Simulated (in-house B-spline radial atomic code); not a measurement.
RPA and G0W0 for Mc V (Mc4+), [Rn] 5f14 6d10 7s1, highest spin, as one setting changes: the share of exact exchange in the PBE hybrid start. A dash marks a level of low quasi-particle weight. Computed with a B-spline radial code for spherical atoms: all electrons, scalar-relativistic (spin-free one-electron X2C), finite nucleus, each spin shell either full or empty, empty states to l = 9 with an (l + 1/2)⁻⁴ tail; G0W0 by contour deformation at full frequency.

The configuration is carried over from the isoelectronic series.

Without the two-electron picture change, the correlation of inner shells comes somewhat too large for so heavy an element.

RPA overbinds a lone outer s electron by self-correlation, and G0W0 tends to as well.

```json
{"share of exact exchange in the PBE hybrid start": "0", "mean-field level (eV)": "-54.41", "G0W0 level (eV)": "7s up -60.24", "RPA correlation (Eh)": "-11.089"}
{"share of exact exchange in the PBE hybrid start": "0.1", "mean-field level (eV)": "?", "G0W0 level (eV)": "?", "RPA correlation (Eh)": "?"}
{"share of exact exchange in the PBE hybrid start": "0.2", "mean-field level (eV)": "-55.47", "G0W0 level (eV)": "7s up -60.32", "RPA correlation (Eh)": "-10.962"}
{"share of exact exchange in the PBE hybrid start": "0.3", "mean-field level (eV)": "-55.99", "G0W0 level (eV)": "7s up -60.31", "RPA correlation (Eh)": "-10.901"}
{"share of exact exchange in the PBE hybrid start": "0.4", "mean-field level (eV)": "-56.52", "G0W0 level (eV)": "7s up -60.29", "RPA correlation (Eh)": "-10.842"}
{"share of exact exchange in the PBE hybrid start": "0.5", "mean-field level (eV)": "-57.04", "G0W0 level (eV)": "7s up -60.27", "RPA correlation (Eh)": "-10.783"}
{"share of exact exchange in the PBE hybrid start": "0.6", "mean-field level (eV)": "-57.57", "G0W0 level (eV)": "7s up -60.24", "RPA correlation (Eh)": "-10.726"}
{"share of exact exchange in the PBE hybrid start": "0.7", "mean-field level (eV)": "?", "G0W0 level (eV)": "?", "RPA correlation (Eh)": "?"}
{"share of exact exchange in the PBE hybrid start": "0.8", "mean-field level (eV)": "-58.61", "G0W0 level (eV)": "7s up -60.18", "RPA correlation (Eh)": "-10.615"}
{"share of exact exchange in the PBE hybrid start": "0.9", "mean-field level (eV)": "-59.13", "G0W0 level (eV)": "7s up -60.14", "RPA correlation (Eh)": "-10.561"}
{"share of exact exchange in the PBE hybrid start": "1", "mean-field level (eV)": "-59.65", "G0W0 level (eV)": "7s up -60.11", "RPA correlation (Eh)": "-10.508"}
```

Task: What belongs in the row for 0.1?

Result: mean-field level (eV): -54.94; G0W0 level (eV): 7s up -60.30; RPA correlation (Eh): -11.025.

Task: What belongs in the row for 0.7?

Result: mean-field level (eV): -58.09; G0W0 level (eV): 7s up -60.21; RPA correlation (Eh): -10.67.

Timing: 11 timed runs behind this took 23 to 26 s of wall time each (median 23 s), on one thread (processor not recorded).
